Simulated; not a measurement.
Results of a calculation; reference values are marked as such.
Species: Mc. Configuration: [Rn] 5f14 6d10 7s1 7p4 (a chosen configuration; the ground configuration is not known).

Level of theory: scalar-relativistic Kohn-Sham, PBE, spin-polarised, spherical densities, finite nucleus; open shells are filled with parallel spins first (spin-orbit coupling, left out, can overturn this in heavy ions); Fermi nuclear charge, rms radius 6.1 fm (estimated from 0.836 A^(1/3) + 0.57 fm) (a radial shooting solver on a logarithmic mesh with Libxc functionals).

Energy parts (eV):
part                       energy
total                 -1372162.44
kinetic                1862065.35
electron-nucleus      -3697536.72
Hartree                 482860.63
exchange-correlation    -19551.70

Orbitals (lengths in bohr, moments of r in powers of bohr; r(max) is where P^2 peaks):
orbital  occ.  eigenvalue (eV)    r(max)      <r^2>      <r^4>   <1/r>
1s up       1        -206855.6  0.004877  0.0001275  5.218e-08   201.2
1s down     1        -206855.6  0.004877  0.0001275  5.218e-08   201.2
2s up       1        -42696.58   0.03246   0.001846  6.221e-06   47.48
2s down     1        -42696.56   0.03246   0.001846  6.221e-06   47.48
2p up       3        -31421.35   0.03070   0.001988  8.049e-06   32.56
2p down     3        -31421.32   0.03070   0.001988  8.049e-06   32.56
3s up       1        -11525.90   0.09458    0.01210  0.0002233   16.76
3s down     1        -11525.87   0.09459    0.01210  0.0002233   16.76
3p up       3        -8530.071    0.1042    0.01490  0.0003484   12.76
3p down     3        -8530.047    0.1042    0.01490  0.0003484   12.76
3d up       5        -6813.908   0.08664    0.01282  0.0002846   11.41
3d down     5        -6813.886   0.08664    0.01282  0.0002846   11.41
4s up       1        -3343.637    0.2100    0.05397   0.004149   7.304
4s down     1        -3343.605    0.2100    0.05397   0.004149   7.304
4p up       3        -2375.681    0.2376    0.06975   0.007015   5.822
4p down     3        -2375.645    0.2376    0.06975   0.007015   5.822
4d up       5        -1723.639    0.2407    0.07538   0.008562   5.189
4d down     5        -1723.600    0.2407    0.07538   0.008562   5.189
4f up       7        -1132.284    0.2023    0.06765   0.007643   4.818
4f down     7        -1132.247    0.2023    0.06765   0.007643   4.818
5s up       1        -896.3186    0.4171     0.2061    0.05871   3.470
5s down     1        -896.2638    0.4171     0.2060    0.05870   3.470
5p up       3        -572.0064    0.4818     0.2809     0.1105   2.796
5p down     3        -571.9494    0.4818     0.2808     0.1104   2.797
5d up       5        -331.9828    0.5290     0.3576     0.1858   2.393
5d down     5        -331.9071    0.5289     0.3576     0.1858   2.394
5f up       7        -114.1341    0.5767     0.4972     0.4013   1.973
5f down     7        -114.0373    0.5766     0.4970     0.4006   1.973
6s up       1        -178.6205    0.8168     0.8260     0.9480   1.605
6s down     1        -178.4880    0.8169     0.8257     0.9467   1.605
6p up       3         -88.0583    0.9941      1.296      2.401   1.229
6p down     3         -87.8647    0.9940      1.290      2.373   1.231
6d up       5         -23.8780     1.252      2.451      9.655  0.8831
6d down     5         -23.2168     1.247      2.393      9.149  0.8929
7s up       1         -20.4520     1.802      4.644      32.00  0.6315
7s down     0         -19.0144     1.787      4.591      31.55  0.6383
7p up       3          -5.5775     2.577      10.92      194.4  0.4054
7p down     1          -4.1001     2.602      12.07      251.9  0.3913

The highest occupied level is 7p down at -4.100 eV. The configuration is held as typed, so some empty levels lie below it. The spin density at the nucleus is 3406 e/bohr^3 (1s 7, 2s 5, 3s 2, 4s 0, 5s 3, 6s 2, 7s 3387).

The calculation behind this took 0.26 s of wall time on one thread (processor not recorded).
